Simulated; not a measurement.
Correlation energies from several functionals, in hartree. Species: Mt4+ [Rn] 5f14 6d5; Ge28+ [He] 2s2; Ne3+ [He] 2s2 2p3; Bk4+ [Rn] 5f7; Kr [Kr]. Method: non-relativistic Kohn-Sham, exchange-only PBE, spin-polarised, spherical densities, point nucleus; computed with a radial shooting solver on a logarithmic mesh with Libxc functionals. Every spin shell is full or empty, so the densities are truly spherical. Functionals are evaluated on that one density, not self-consistently.

[
 {"functional": "PW92", "Mt4+": "-11.599", "Ge28+": "-0.46935", "Ne3+": "-0.50989", "Bk4+": "-10.083", "Kr": "-3.2665"},
 {"functional": "VWN5", "Mt4+": "-11.644", "Ge28+": "-0.47112", "Ne3+": "-0.51283", "Bk4+": "-10.123", "Kr": "-3.2811"},
 {"functional": "PZ", "Mt4+": "-11.609", "Ge28+": "-0.47029", "Ne3+": "-0.50097", "Bk4+": "-10.087", "Kr": "-3.2647"},
 {"functional": "Wigner", "Mt4+": "-5.6417", "Ge28+": "-0.22100", "Ne3+": "-0.28104", "Bk4+": "-4.9883", "Kr": "-1.9075"},
 {"functional": "Chachiyo", "Mt4+": "-11.483", "Ge28+": "-0.46545", "Ne3+": "-0.49320", "Bk4+": "-9.9734", "Kr": "-3.2189"},
 {"functional": "PBE", "Mt4+": "-7.0126", "Ge28+": "-0.11140", "Ne3+": "-0.19862", "Bk4+": "-6.0048", "Kr": "-1.7610"},
 {"functional": "PW91", "Mt4+": "-7.4999", "Ge28+": "-0.14793", "Ne3+": "-0.22477", "Bk4+": "-6.4359", "Kr": "-1.9086"},
 {"functional": "AM05", "Mt4+": "-11.011", "Ge28+": "-0.41199", "Ne3+": "-0.45597", "Bk4+": "-9.5428", "Kr": "-3.0183"},
 {"functional": "TPSS", "Mt4+": "-7.0050", "Ge28+": "-0.11370", "Ne3+": "-0.20413", "Bk4+": "-6.0021", "Kr": "-1.7647"},
 {"functional": "revTPSS", "Mt4+": "-7.0489", "Ge28+": "-0.11691", "Ne3+": "-0.21110", "Bk4+": "-6.0443", "Kr": "-1.7920"},
 {"functional": "r2SCAN", "Mt4+": "-7.0511", "Ge28+": "-0.12027", "Ne3+": "-0.20248", "Bk4+": "-6.0644", "Kr": "-1.7722"}
]

Timing: 5 timed runs behind this took 0.11 to 0.5 s of wall time each (median 0.27 s), on one thread (processor not recorded).
